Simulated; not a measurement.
Program: an electronic-structure code. Geometries: PBE0-D4/def2-TZVP. ΔE: electronic, gas phase. CBS: MP2 limit from def2 TZ/QZ plus the TZ coupled-cluster correction, frozen cores. DFT in def2-TZVPP. B3LYP here is the variant with VWN-RPA as its local correlation; programs differ in this. For Ge outer-core shells are correlated without core-valence functions, which leaves a few kJ/mol of doubt a bond. Scalar relativity is left out up to krypton. Each species was taken in one conformer, which may not be the lowest.

Consider the substitution at a C–N bond: `C[NH][GeH2][NH]C` + `Cl[SiH2]N[SiH2]Cl` → `CN([SiH2]Cl)[SiH2]Cl` + `C[NH][GeH2][NH2]`.

`C[NH][GeH2][NH]C`:

Z-matrix (Å, degrees):
```
C
N 1 1.449
H 1 1.092 2 109.1
H 1 1.099 2 114.3 3 -120.5
H 1 1.094 2 110.5 3 117.6
Ge 2 1.829 1 119.8 3 44.2
H 2 1.009 1 113.0 3 -176.3
N 6 1.829 2 104.5 1 -65.2
H 6 1.547 2 104.9 1 172.5
H 6 1.547 2 115.8 1 49.6
C 8 1.449 6 119.8 2 -65.2
H 8 1.009 6 114.5 2 155.9
H 11 1.100 8 114.3 6 -76.4
H 11 1.092 8 109.1 6 44.2
H 11 1.094 8 110.5 6 161.7
```

`Cl[SiH2]N[SiH2]Cl`:

Cartesian coordinates in Å:
```
Cl -1.368 1.896 -1.946
Si 0.114 0.563 -1.430
N -0.374 -0.495 -0.173
Si 0.019 -0.386 1.492
Cl 1.537 -1.673 2.020
H 0.418 -0.203 -2.658
H 1.265 1.349 -0.941
H -0.961 -1.273 -0.444
H -1.144 -0.767 2.321
H 0.493 0.988 1.758
```

`CN([SiH2]Cl)[SiH2]Cl`:

Cartesian coordinates in Å:
```
C -0.191 -1.127 0.992
N -0.041 -0.049 0.008
Si -0.967 1.375 0.223
Cl -0.278 2.515 1.798
Si 1.143 -0.251 -1.218
Cl 0.592 -1.753 -2.517
H -0.149 -2.104 0.505
H -1.160 -1.056 1.492
H 0.589 -1.085 1.759
H -0.871 2.197 -1.000
H -2.358 1.013 0.578
H 2.435 -0.687 -0.642
H 1.255 1.011 -1.978
```

`C[NH][GeH2][NH2]`:

Z-matrix (Å, degrees):
```
C
N 1 1.447
H 1 1.094 2 110.4
H 1 1.100 2 114.7 3 -121.9
H 1 1.094 2 109.5 3 117.4
Ge 2 1.828 1 120.7 3 -162.9
H 2 1.010 1 112.8 3 59.1
N 6 1.832 2 104.0 1 170.6
H 6 1.549 2 116.6 1 -74.0
H 6 1.547 2 104.7 1 47.2
H 8 1.010 6 115.1 2 163.2
H 8 1.010 6 114.9 2 -68.5
```

Problem. Is it downhill or uphill in electronic energy at CCSD(T)/CBS, and by how much? (An estimate is asked.)

Solution. The calculation gave: Nearly level: ΔE = +0.8 kJ/mol.

Problem. What do these levels give: r2SCAN-D4, B3LYP-D4, ωB97X-V, B3LYP, HF/def2-TZVPP, HF/def2-QZVPP? (Best estimate.)

Solution. Computed: r2SCAN-D4 1.8, B3LYP-D4 1.6, ωB97X-V 1.9, B3LYP 5.6, HF/def2-TZVPP 7.6, HF/def2-QZVPP 7.4 kJ/mol.

Largest T1 diagnostic among the species: 0.011.

In def2-TZVPP, CCSD(T) changes the Hartree–Fock value by −7.0 kJ/mol (the triples alone add −1.3 kJ/mol) and MP2 changes it by −8.2 kJ/mol. The D4 term adds −4.0 kJ/mol with B3LYP and −2.1 kJ/mol with PBE0; it sums over pairs of atoms, weighted by their polarisabilities, and B3LYP, whose exchange is more repulsive, gets the larger term.

Wall-clock times of runs on species here (10 to 15 atoms): PBE0-D4/def2-TZVPP single point (4 runs), 1.6 to 14 s each on 2 to 4 threads, plus one NVIDIA H100 GPU for 2 of the runs; r2SCAN-D4/def2-TZVPP single point (4 runs), 2.3 to 16 s each on 2 to 4 threads, plus one NVIDIA H100 GPU for 2 of the runs; wB97X-V/def2-TZVPP single point (4 runs), 3.9 to 20 s each on 2 to 4 threads, plus one NVIDIA H100 GPU for 2 of the runs; MP2/def2-QZVPP single point (4 runs), 4.7 to 22 s each on 2 to 4 threads, plus one NVIDIA H100 GPU for 2 of the runs; CCSD(T)/def2-TZVPP single point (4 runs), 3.9 s to 2.8 min each on 2 to 4 threads, plus one NVIDIA H100 GPU for 2 of the runs; PBE0-D4/def2-TZVP vibrational analysis (2 runs), 95 s to 2.6 min each on 4 threads. They ran on various AMD EPYC, Arm Neoverse and Intel Xeon processors. The hosts and some GPUs were shared with other jobs. The program was a development build.
